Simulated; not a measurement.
A set of 12 reactions (bond dissociation), with CCSD(T)/CBS values in kJ/mol:

```tsv
reaction	ΔE
`[SiH3][CH2][SbH2]` → `[CH2][SiH3]`• + `[SbH2]`•	263.1
`[NH2][SnH]([OH])[F]` → `[OH]`• + `[NH2][SnH][F]`•	413.7
`[SiH3]C[SiH2][SeH]` → `[SeH]`• + `[SiH2]C[SiH3]`•	362.9
`O[Si](F)(Cl)O[SiH3]` → Cl• + `O[Si](F)O[SiH3]`•	507.2
`NB(Cl)Br` → `N[B]Cl`• + Br•	458.8
`CCB[SeH]` → `[BH]CC`• + `[SeH]`•	441.5
`[CH3][AlH][O][SiH3]` → `[CH3][Al][O][SiH3]`• + H•	373.2
`B[O][GeH3]` → `[BH2]`• + `[O][GeH3]`•	661.4
`O[SiH](O)[SiH3]` → H• + `O[SiH](O)[SiH2]`•	391.8
`[SH][AlH][Br]` → `[AlH][Br]`• + `[SH]`•	413.1
`O=C=[N][Al]([F])[F]` → `[F][Al][F]`• + `[N]=C=O`•	524.4
`[Cl][Al]([Cl])[Br]` → `[Cl][Al][Cl]`• + Br•	446.0
```

Calculated with an electronic-structure code (gas phase, PBE0-D4/def2-TZVP geometries, no zero-point term in ΔE). CCSD(T)/CBS is the MP2 limit (def2-TZVPP, def2-QZVPP) plus CCSD(T) − MP2 in def2-TZVPP, frozen cores. Small cases extrapolate CCSD(T) itself. Functionals use def2-TZVPP. B3LYP here is the variant with VWN-RPA as its local correlation; programs differ in this. Open shells (•) are unrestricted, without spin–orbit coupling. Spin–orbit coupling would lower the free atoms: a little for Cl; clearly for Br. Elements past krypton have def2 core potentials. Bonds to Br, Ge, Sb, Se, Sn are less sure, by a few kJ/mol each and by 10 to 20 or more in all where they break to atoms, as the def2 sets lack core-valence functions. Scalar relativity is left out up to krypton. One conformer a species, not always the lowest.

(1) Give the mean, mean absolute and largest difference (level minus CCSD(T)/CBS, kJ/mol) for: PBE-D4, B3LYP-D4, ωB97X-V, B2PLYP, r2SCAN, PBE0, HF/def2-TZVPP, MP2/def2-TZVPP, CCSD/def2-TZVPP, CCSD(T)/def2-TZVPP, HF/def2-QZVPP, MP2/def2-QZVPP, SCS-MP2/def2-QZVPP, HF/CBS(def2). (Best estimate.)

The largest T1 diagnostic in the set is 0.026, for `[N]=C=O`• (customary mark 0.045).

CCSD(T)/CBS is a level of theory with its own doubt, and the functionals carry their triple-zeta basis error, so these figures describe this set and don't rank the functionals.

Results:

(1) Computed: 
```tsv
level	mean	mean absolute	largest
PBE-D4	-20.0	20.0	-32.9
B3LYP-D4	-25.0	25.0	-46.5
ωB97X-V	-7.6	7.6	-14.7
B2PLYP	-20.8	20.8	-30.3
r2SCAN	-26.4	26.4	-43.9
PBE0	-25.3	25.3	-39.8
HF/def2-TZVPP	-123.5	123.5	-165.5
MP2/def2-TZVPP	3.9	10.9	35.1
CCSD/def2-TZVPP	-22.6	22.6	-28.5
CCSD(T)/def2-TZVPP	-14.0	14.0	-19.5
HF/def2-QZVPP	-124.1	124.1	-165.0
MP2/def2-QZVPP	11.8	16.6	42.4
SCS-MP2/def2-QZVPP	5.5	6.6	36.1
HF/CBS(def2)	-124.1	124.1	-165.0
```

Wall times of runs on species here (2 to 12 atoms): PBE-D4/def2-TZVPP single point (30 runs), 0.55 to 12 s each on 2 to 4 threads, plus one NVIDIA H100 GPU for one of the runs; wB97X-V/def2-TZVPP single point (30 runs), 0.86 to 19 s each on 2 to 4 threads, plus one NVIDIA H100 GPU for one of the runs; MP2/def2-QZVPP single point (21 runs), 2.7 to 35 s each on 2 to 4 threads, plus one NVIDIA H100 GPU for 2 of the runs; PBE0-D4/def2-TZVP vibrational analysis (27 runs), 1.7 s to 3.6 min each on 2 to 4 threads, plus one NVIDIA H100 GPU for one of the runs. They ran on various AMD EPYC, Arm Neoverse and Intel Xeon processors (where recorded). Some hosts and some GPUs were shared with other jobs. The program was a development build.
